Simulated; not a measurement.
Results of a calculation; reference values are marked as such.
At3+, 82 electrons, occupied as [Hg] 6p2 (the NIST ground configuration).

Code: a radial shooting solver on a logarithmic mesh with Libxc functionals. Model: Dirac Kohn-Sham, PBE, spin-unpolarised, spherical densities, finite nucleus; open shells are shared between the two j in proportion to 2j + 1; Fermi nuclear charge, rms radius 5.5391 fm.

Energy parts (hartree):
part                       energy
total                 -22917.4171
kinetic                27018.4533
electron-nucleus      -58186.9848
Hartree                 8665.7492
exchange-correlation    -414.6347

Orbitals (lengths in bohr, moments of r in powers of bohr; r(max) is where P^2 peaks):
| orbital | occ. | eigenvalue (hartree) | r(max) | <r^2> | <r> | <r^4> | small-component weight |
|---|---|---|---|---|---|---|---|
| 1s1/2 | 2 | -3516.983 | 0.009301 | 0.0003254 | 0.01529 | 2.957e-07 | 1.06e-01 |
| 2s1/2 | 2 | -637.9568 | 0.05456 | 0.004856 | 0.06359 | 0.00004170 | 2.46e-02 |
| 2p1/2 | 2 | -613.8753 | 0.03964 | 0.003395 | 0.05196 | 0.00002434 | 2.48e-02 |
| 2p3/2 | 4 | -518.3374 | 0.04771 | 0.004571 | 0.06126 | 0.00004101 | 2.15e-02 |
| 3s1/2 | 2 | -156.4768 | 0.1536 | 0.03142 | 0.1653 | 0.001496 | 8.34e-03 |
| 3p1/2 | 2 | -145.4923 | 0.1428 | 0.02844 | 0.1559 | 0.001286 | 8.30e-03 |
| 3p3/2 | 4 | -123.9557 | 0.1590 | 0.03470 | 0.1728 | 0.001886 | 7.36e-03 |
| 3d3/2 | 4 | -105.9524 | 0.1231 | 0.02633 | 0.1498 | 0.001222 | 7.25e-03 |
| 3d5/2 | 6 | -101.4230 | 0.1275 | 0.02801 | 0.1548 | 0.001368 | 7.00e-03 |
| 4s1/2 | 2 | -37.70142 | 0.3440 | 0.1490 | 0.3632 | 0.03196 | 2.92e-03 |
| 4p1/2 | 2 | -32.86687 | 0.3409 | 0.1503 | 0.3632 | 0.03330 | 2.82e-03 |
| 4p3/2 | 4 | -27.48852 | 0.3733 | 0.1802 | 0.3983 | 0.04773 | 2.46e-03 |
| 4d3/2 | 4 | -19.62288 | 0.3632 | 0.1847 | 0.4000 | 0.05334 | 2.26e-03 |
| 4d5/2 | 6 | -18.61971 | 0.3729 | 0.1947 | 0.4110 | 0.05922 | 2.17e-03 |
| 4f5/2 | 6 | -8.37103 | 0.3254 | 0.2043 | 0.4148 | 0.07878 | 1.81e-03 |
| 4f7/2 | 8 | -8.13232 | 0.3298 | 0.2101 | 0.4207 | 0.08322 | 1.78e-03 |
| 5s1/2 | 2 | -7.93453 | 0.7373 | 0.6975 | 0.7894 | 0.6925 | 8.35e-04 |
| 5p1/2 | 2 | -6.20511 | 0.7676 | 0.7834 | 0.8345 | 0.8941 | 7.47e-04 |
| 5p3/2 | 4 | -5.10867 | 0.8419 | 0.9513 | 0.9196 | 1.323 | 6.30e-04 |
| 5d3/2 | 4 | -2.63961 | 0.9490 | 1.370 | 1.094 | 2.978 | 4.46e-04 |
| 5d5/2 | 6 | -2.49399 | 0.9766 | 1.460 | 1.129 | 3.387 | 4.21e-04 |
| 6s1/2 | 2 | -1.73271 | 1.678 | 3.820 | 1.850 | 20.98 | 1.72e-04 |
| 6p1/2 | 0.666667 | -1.30038 | 1.881 | 4.960 | 2.104 | 36.04 | 1.32e-04 |
| 6p3/2 | 1.33333 | -1.14555 | 2.081 | 6.020 | 2.320 | 52.73 | 1.10e-04 |

The highest occupied level is 6p3/2 at -31.172 eV. Summed over all electrons, <r^2> = 46.68 bohr^2, which gives a Langevin (diamagnetic) susceptibility term of -37 x 10^-6 cm^3/mol. The electron density at the nucleus is 3.504e+06 e/bohr^3. The density falls to 0.001 e/bohr^3 at r = 3.77 bohr.

Timing: the calculation behind this took 0.23 s (wall time) on one thread (processor not recorded).
